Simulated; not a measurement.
Reaction (substitution at a C–C bond): `FC(F)C[SiH3]` + `CCO` → `CCOC(F)F` + `C[SiH3]`

Gas-phase electronic energies from the program, PBE0-D4/def2-TZVP geometries. CCSD(T)/CBS adds triple-zeta CCSD(T) − MP2 to the extrapolated MP2 energy (def2 sets, frozen cores). This one scheme is used for every species. DFT in def2-TZVPP. Each species was taken in one conformer, which may not be the lowest.

`FC(F)C[SiH3]`:

Z-matrix (Å, degrees):
```
C
F 1 1.361
C 1 1.500 2 110.8
F 1 1.363 2 106.6 3 120.3
H 1 1.095 2 107.3 3 -124.7
Si 3 1.887 1 114.2 2 176.4
H 3 1.094 1 108.4 2 53.9
H 3 1.094 1 108.3 2 -62.4
H 6 1.486 3 108.4 1 169.6
H 6 1.488 3 109.5 1 50.9
H 6 1.483 3 111.3 1 -70.1
```

`CCO`:

Cartesian coordinates in Å:
```
C -0.316 -0.713 0.476
C -0.095 0.653 -0.137
O 1.217 0.828 -0.631
H -1.323 -0.794 0.891
H 0.405 -0.896 1.276
H -0.203 -1.503 -0.273
H -0.228 1.432 0.618
H -0.837 0.839 -0.926
H 1.381 0.152 -1.294
```

`CCOC(F)F`:

```xyz
12

C    -1.063    1.454    0.017
C     0.094    0.525    0.264
O    -0.145   -0.682   -0.456
C     0.754   -1.656   -0.218
F     0.305   -2.774   -0.799
F     1.959   -1.363   -0.781
H    -1.157    1.675   -1.047
H    -0.908    2.392    0.553
H    -1.998    1.008    0.360
H     0.192    0.293    1.333
H     1.036    0.969   -0.075
H     0.931   -1.842    0.850
```

`C[SiH3]`:

Z-matrix (Å, degrees):
```
C
Si 1 1.871
H 1 1.092 2 110.8
H 1 1.092 2 110.8 3 -120.0
H 1 1.092 2 110.8 3 120.0
H 2 1.488 1 110.7 3 -179.9
H 2 1.488 1 110.7 3 -59.9
H 2 1.488 1 110.7 3 60.1
```

| species | PBE-QIDH energy (Eh) |
| --- | --- |
| `FC(F)C[SiH3]` | -568.60128 |
| `CCO` | -154.90399 |
| `CCOC(F)F` | -392.54920 |
| `C[SiH3]` | -330.96297 |

Task: Work out ΔE.

Result: ΔE = (-392.54920) + (-330.96297) − (-568.60128) − (-154.90399) = -0.00690 Eh = -18.1 kJ/mol. CCSD(T)/CBS gives -12.5 kJ/mol.

Task: What do rigid-rotor, harmonic-oscillator terms from PBE0-D4/def2-TZVP frequencies (298.15 K, 1 bar) make of the CCSD(T)/CBS value? (Estimate.)

Result: Computed: ΔZPE = -2.0 kJ/mol, ΔH = -14.5 kJ/mol, ΔS = -10 J/(mol·K), ΔG = -11.6 kJ/mol.

Largest T1 diagnostic among the species: 0.011.

In def2-TZVPP, CCSD(T) changes the Hartree–Fock value by +9.9 kJ/mol (the triples alone add −0.0 kJ/mol) and MP2 changes it by +11.5 kJ/mol. At CCSD(T), def2-SVP lies −15.3 kJ/mol from the extrapolated value and def2-TZVPP −4.6 kJ/mol. Leaving LDA and LC-ωPBE aside and taking each functional with its dispersion term where it has one, the values, not all of them listed here, spread over 9.2 kJ/mol, from B97M-V to revPBE-D4. LDA lies −4.7 kJ/mol from PBE without D4.

Wall times of runs on species here (8 to 12 atoms): revPBE-D4/def2-TZVPP single point (4 runs), 0.65 to 2.3 s each on 2 to 4 threads; LC-wPBE/def2-TZVPP single point (3 runs), 0.75 to 2.9 s each on 4 threads; PBE0-D4/def2-TZVPP single point (4 runs), 0.7 to 3.3 s each on 2 to 4 threads; B97M-V/def2-TZVPP single point (4 runs), 2.5 to 11 s each on 2 to 4 threads; PBE0-D4/def2-TZVP relaxation (4 runs), 2.9 to 26 s each on 2 to 4 threads; PBE0-D4/def2-TZVP vibrational analysis (4 runs), 18 s to 3.2 min each on 2 to 4 threads. The processor was Arm Neoverse V2 (where recorded). Some hosts were shared, and the program was a development build.
